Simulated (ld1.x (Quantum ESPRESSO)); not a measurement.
**Pseudopotential generation for In (Z = 49): ultrasoft, Wu–Cohen, scalar-relativistic.**

ld1.x (Quantum ESPRESSO) 7.5 input, shortened:

```
&input
   title='In', zed=49., rel=1, dft='WC', iswitch=3,
   config='[Kr] 4d10 5s1.5 5p0 5d-2'
 /
 &inputp
   pseudotype=3, tm=.true., lloc=-1, rcloc=2.00,
   nlcc=.true., rcore=1.90
 /
5
5S  1  0   1.50   0.00  1.95  2.30  0.0
5S  1  0   0.00   2.80  1.95  2.30  0.0
5P  2  1   0.00   0.00  1.85  2.50  0.0
5P  2  1   0.00  -0.20  1.85  2.50  0.0
5D  3  2  -2.00  -0.15  1.75  2.10  0.0
 &test
   configts(1)='5s1.5 5p0'
 /
```

Calculated quality:

* Configuration tests: test run stopped at test 1 of 7 (negative rho)
* Lowest eigenvalue of the overlap operator: -0.04 (d channel); it is negative, so in a basis up to 400 Ry S is not positive definite and the file is unfit for use

A Bessel basis up to 400 Ry misses an occupied level by 0.23 Ry, so cutoffs and ghosts were not judged. Its overlap operator is not positive definite in a basis up to 400 Ry (lowest eigenvalue d -0.04), so the file is unfit for use: the generalised eigenproblem breaks down once the basis is large enough, and its test numbers describe a broken file.

Generation and tests took about 2.7 s on one core of a shared server CPU.
